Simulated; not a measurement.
Consider the formal hydrolysis of a B–Si bond: `CB[SiH2]SC` + H₂O → `CBO` + `CS[SiH3]`.

Gas-phase electronic energies from the program, PBE0-D4/def2-TZVP geometries. CCSD(T)/CBS is the MP2 limit (def2-TZVPP, def2-QZVPP) plus CCSD(T) − MP2 in def2-TZVPP, frozen cores. This one scheme is used for every species. Functionals use def2-TZVPP. B3LYP here is the variant with VWN-RPA as its local correlation; programs differ in this. HSE06 is defined as in plane-wave codes. Each species was taken in one conformer, which may not be the lowest.

| level | ΔE (kJ/mol) | difference from CCSD(T)/CBS |
| --- | --- | --- |
| LDA (SPW92) | -164.3 | -6.1 |
| PBE-D4 | -153.7 | 4.5 |
| revPBE-D4 | -149.8 | 8.4 |
| r2SCAN-D4 | -163.3 | -5.1 |
| B97M-V | -164.1 | -5.9 |
| PBE0-D4 | -155.1 | 3.1 |
| B3LYP-D4 | -164.6 | -6.4 |
| r2SCANh-D4 | -163.2 | -5.0 |
| r2SCAN0-D4 | -163.3 | -5.1 |
| HSE06-D4 | -155.3 | 2.9 |
| BHLYP-D4 | -168.1 | -9.9 |
| ωB97X-V | -163.4 | -5.2 |
| ωB97M-V | -167.7 | -9.5 |
| B2PLYP | -172.1 | -13.9 |
| PBE-QIDH | -163.3 | -5.1 |
| PBE | -159.2 | -1.0 |
| revPBE | -157.9 | 0.3 |
| BLYP | -173.2 | -15.0 |
| r2SCAN | -165.0 | -6.8 |
| PBE0 | -160.3 | -2.1 |
| B3LYP | -173.3 | -15.1 |
| r2SCANh | -165.2 | -7.0 |
| r2SCAN0 | -165.5 | -7.3 |
| HSE06 | -160.3 | -2.1 |
| BHLYP | -176.4 | -18.2 |
| CAM-B3LYP | -177.3 | -19.1 |
| LC-ωPBE | -164.1 | -5.9 |
| RPA@PBE/def2-TZVPP | -165.2 | -7.0 |
| HF/def2-SVP | -193.6 | -35.4 |
| MP2/def2-SVP | -194.4 | -36.2 |
| CCSD/def2-SVP | -190.3 | -32.1 |
| HF/def2-TZVPP | -180.5 | -22.3 |
| MP2/def2-TZVPP | -166.9 | -8.7 |
| CCSD/def2-TZVPP | -165.2 | -7.0 |
| HF/def2-QZVPP | -180.6 | -22.4 |
| MP2/def2-QZVPP | -163.7 | -5.5 |
| SCS-MP2/def2-QZVPP | -166.9 | -8.7 |
| HF/CBS(def2) | -180.6 | -22.4 |
| MP2/CBS(def2) | -161.3 | -3.1 |
| CCSD/CBS(def2) | -159.6 | -1.4 |
| CCSD(T)/CBS | -158.2 | 0 |

Largest T1 diagnostic among the species: 0.012.

The D4 term adds +8.7 kJ/mol with B3LYP and +5.1 kJ/mol with PBE0; it sums over pairs of atoms, weighted by their polarisabilities, and B3LYP, whose exchange is more repulsive, gets the larger term. From BLYP to BHLYP (50 % exact exchange), in def2-TZVPP and without D4, ΔE moves by −3.3 kJ/mol. In def2-TZVPP, CCSD(T) changes the Hartree–Fock value by +16.7 kJ/mol (the triples alone add +1.4 kJ/mol) and MP2 changes it by +13.6 kJ/mol.

CCSD(T)/CBS has its own doubt, a few kJ/mol and more with outer-core shells, so smaller differences from it don't rank the levels.

Wall-clock times of runs on species here (3 to 14 atoms): revPBE-D4/def2-TZVPP single point (4 runs), 0.2 to 3.3 s each on 2 to 4 threads; CCSD(T)/def2-SVP single point (4 runs), 0.15 to 6 s each on 2 to 4 threads; B3LYP-D4/def2-TZVPP single point (4 runs), 0.25 to 7.5 s each on 2 to 4 threads; LC-wPBE/def2-TZVPP single point (2 runs), 1.2 to 3.8 s each on 4 threads; wB97M-V/def2-TZVPP single point (4 runs), 0.55 to 14 s each on 2 to 4 threads; PBE0-D4/def2-TZVP vibrational analysis (4 runs), 0.8 s to 4.3 min each on 2 to 4 threads. The processor was Arm Neoverse V2 (where recorded). Some hosts were shared with other jobs. The program was a development build.
